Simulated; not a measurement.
Reaction (formal exchange of groups at a B–C bond): `N=C(N)BF` + `NN([SiH3])[SiH3]` → `FBN([SiH3])[SiH3]` + `N=C(N)N`

Gas-phase electronic energies from the program, PBE0-D4/def2-TZVP geometries. CCSD(T)/CBS adds triple-zeta CCSD(T) − MP2 to the extrapolated MP2 energy (def2 sets, frozen cores). Functionals use def2-TZVPP. Each species was taken in one conformer, which may not be the lowest.

**Question.** Is it downhill or uphill in electronic energy at CCSD(T)/CBS, and by how much? (Best estimate.)

**Answer.** The calculation gave: Downhill: ΔE = -2.92 eV.

**Question.** What do these levels give: LDA (SPW92), r2SCANh-D4, B2PLYP, r2SCAN0, BHLYP, RPA@PBE/def2-TZVPP, MP2/def2-SVP, MP2/def2-TZVPP, SCS-MP2/def2-TZVPP, CCSD/def2-TZVPP, CCSD(T)/def2-TZVPP, MP2/CBS(def2)? (An estimate is asked.)

**Answer.** Computed: LDA (SPW92) -2.92, r2SCANh-D4 -2.99, B2PLYP -2.90, r2SCAN0 -3.04, BHLYP -2.98, RPA@PBE/def2-TZVPP -2.78, MP2/def2-SVP -3.04, MP2/def2-TZVPP -3.01, SCS-MP2/def2-TZVPP -2.95, CCSD/def2-TZVPP -2.95, CCSD(T)/def2-TZVPP -2.92, MP2/CBS(def2) -3.02 eV.

Largest T1 diagnostic among the species: 0.014.

From BLYP to BHLYP (50 % exact exchange), in def2-TZVPP and without D4, ΔE moves by −0.27 eV. In def2-TZVPP, CCSD(T) changes the Hartree–Fock value by +0.17 eV (the triples alone add +0.03 eV) and MP2 changes it by +0.07 eV. Leaving LDA and LC-ωPBE aside and taking each functional with its dispersion term where it has one, the values, not all of them listed here, spread over 0.31 eV, from r2SCAN0-D4 to BLYP-D4. LDA lies −0.15 eV from PBE without D4.

Wall times of runs on species here (9 to 12 atoms): BLYP-D4/def2-TZVPP single point (4 runs), 1.4 to 2.4 s each; CCSD(T)/def2-SVP single point (4 runs), 2.5 to 4.7 s each; r2SCAN0-D4/def2-TZVPP single point (4 runs), 3 to 4.8 s each; PBE0-D4/def2-TZVP vibrational analysis (4 runs), 92 s to 2.4 min each. They ran on 2 to 4 threads of various AMD EPYC, Arm Neoverse and Intel Xeon processors (where recorded). Some hosts were shared, and the program was a development build.
